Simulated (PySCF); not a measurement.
**¹⁹F chemical shifts**

All values are calculated (PySCF 2.14): GFN2-xTB geometry, shielding tensors at PBE0/pcSseg-1 (GIAO). No solvent model, a single conformation, averaged over atoms made equivalent by symmetry, fast rotation or ring inversion, non-relativistic.

Shieldings were converted by a linear fit to measured shifts: ¹⁹F (scatter 6.0 ppm rms, 7.0 ppm with the 5 outliers that the fit left out vs CFCl3, solution or neat liquid, with a term for F on sp3 carbon). A few per cent of atoms miss by over 2 rms, more outside the fitted compound classes.

(1) Give the ¹⁹F shifts of `C#CC1=C(F)[SiH2]C=C1`, `CC(C)(C)n1nncc1F`.

(2) Order these by ¹⁹F shift, lowest first.
A. C/C(F)=C/C(C)(C)C
B. C#CC1=C[SiH2]C=C1F
C. C#C[Si@@H]1C=CC=C1F
D. CC(C)Cn1cc(F)nn1
E. CC(C)(C)[C@@H]1C[C@@H]1F

Results:

(1) 
```tsv
compound	environment	δ (ppm)
C#CC1=C(F)[SiH2]C=C1	vinylic fluorine	-104.4
CC(C)(C)n1nncc1F	aryl fluorine	-153.5
```

(2) E (-228.1 ppm, fluorine on an sp3 carbon), D (-147.9 ppm, aryl fluorine), C (-116.2 ppm, vinylic fluorine), A (-99.7 ppm, vinylic fluorine), B (-84.4 ppm, vinylic fluorine).

Cost: 7 timed runs behind this (PBE0/pcSseg-1 NMR shielding; inputs of 13 to 21 atoms) took 23 s to 2.1 min of wall time each (median 33 s), on one thread of Arm Neoverse V1 or Intel Xeon Platinum 8488C (where recorded). Some hosts were shared with other jobs.
